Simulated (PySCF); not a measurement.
Job file and geometry (Å, from GFN2-xTB) of an NMR shielding run on SMILES n1(CC[Se][SiH3])cccc1, C6H11NSeSi, PySCF, GIAO PBE0/pcSseg-1 NMR shielding, non-relativistic, gas phase; density fitting, a coarse starting grid and PySCF grid level 2 are the driver's defaults:

```
$ OMP_NUM_THREADS=1 python probes_run.py task.json out

{"job": {"kind": "nmr", "xc": "PBE0", "basis": "pcSseg-1"}, "charge": 0, "multiplicity": 1}
Si     3.744536     0.258748     0.135506
Se     2.673530    -1.614456    -0.601004
C      0.853695    -1.197936     0.030948
C      0.221893    -0.050848    -0.753770
N     -1.115798     0.196524    -0.299646
C     -1.452713     0.946574     0.784647
C     -2.806181     0.874815     0.962052
C     -3.311078     0.036046    -0.051162
C     -2.244994    -0.368954    -0.804876
H      3.154374     0.609405     1.425409
H      3.548863     1.349485    -0.819227
H      5.143646    -0.122528     0.239950
H      0.273299    -2.114004    -0.092488
H      0.916455    -0.959632     1.094164
H      0.819590     0.858752    -0.626225
H      0.200569    -0.305150    -1.817959
H     -0.706420     1.483672     1.337563
H     -3.375716     1.366836     1.725406
H     -4.337588    -0.231134    -0.205092
H     -2.205110    -1.005536    -1.667230
```

Problem. Write the output of this run.

Solution. 
```
coarse grid: 77136 points
cycle   1  E = -2979.9421213476  dE =  3.546e-01  |g| = 7.717e-01  |ddm| = 4.248e+00
cycle   2  E = -2979.9065524132  dE =  3.557e-02  |g| = 6.845e-01  |ddm| = 1.059e+00
cycle   3  E = -2979.9837882275  dE = -7.724e-02  |g| = 2.865e-01  |ddm| = 8.084e-01
cycle   4  E = -2980.0025660744  dE = -1.878e-02  |g| = 6.796e-02  |ddm| = 2.789e-01
cycle   5  E = -2980.0034953176  dE = -9.292e-04  |g| = 1.490e-02  |ddm| = 7.503e-02
cycle   6  E = -2980.0035497436  dE = -5.443e-05  |g| = 4.009e-03  |ddm| = 1.944e-02
cycle   7  E = -2980.0035534541  dE = -3.710e-06  |g| = 1.409e-03  |ddm| = 4.415e-03
final grid: 162336 points
cycle   8  E = -2980.0036304770  dE =  2.780e-07  |g| = 1.823e-03  |ddm| = 3.472e-03
cycle   9  E = -2980.0036296959  dE =  7.812e-07  |g| = 2.528e-03  |ddm| = 3.751e-03
cycle  10  E = -2980.0036312633  dE = -1.567e-06  |g| = 1.890e-04  |ddm| = 2.244e-03
cycle  11  E = -2980.0036312722  dE = -8.881e-09  |g| = 2.871e-05  |ddm| = 1.806e-04
cycle  12  E = -2980.0036312723  dE = -1.646e-10  |g| = 1.043e-05  |ddm| = 3.439e-05
converged SCF energy = -2980.0036312723

GIAO shielding tensors (ppm)
atom      isotropic    diamagn.    paramagn.     s11        s22        s33       span
  0 Si     405.390     878.957    -473.567    361.122    394.989    460.060     98.938
  1 Se    2062.579    2999.692    -937.113   1725.138   1837.509   2625.089    899.952
  2 C      149.973     249.144     -99.171    130.788    144.827    174.305     43.517
  3 C      131.457     247.724    -116.267    104.035    119.651    170.683     66.648
  4 N       75.953     328.722    -252.769     -7.250     59.875    175.232    182.482
  5 C       64.497     252.261    -187.763     -8.605     70.609    131.488    140.092
  6 C       71.406     257.701    -186.296     -8.748     60.331    162.634    171.382
  7 C       72.020     258.378    -186.359     -7.295     60.612    162.742    170.037
  8 C       64.254     250.348    -186.094     -8.602     71.592    129.771    138.372
  9 H       27.038      29.342      -2.304     23.311     24.995     32.808      9.497
 10 H       26.803      28.830      -2.027     22.431     24.977     33.002     10.571
 11 H       26.997      27.778      -0.781     22.731     24.404     33.856     11.125
 12 H       29.082      31.181      -2.099     22.042     29.577     35.628     13.586
 13 H       28.934      32.436      -3.503     22.139     29.593     35.069     12.931
 14 H       27.786      33.467      -5.681     21.955     29.539     31.864      9.908
 15 H       27.704      31.927      -4.223     21.833     30.266     31.011      9.178
 16 H       25.167      33.002      -7.835     21.344     25.527     28.630      7.285
 17 H       25.291      31.840      -6.548     22.647     25.602     27.625      4.978
 18 H       25.339      31.279      -5.940     22.698     25.571     27.748      5.050
 19 H       25.162      31.248      -6.086     21.556     25.489     28.441      6.886
```

Relativistic effects, spin–orbit coupling among them, are left out; they matter for Se and for the light atoms bonded to it.

Size and cost of the density-fitted run: 239 basis functions, 110 s wall time on 1 thread of an Arm Neoverse N1, shared host; peak memory 1 GiB.
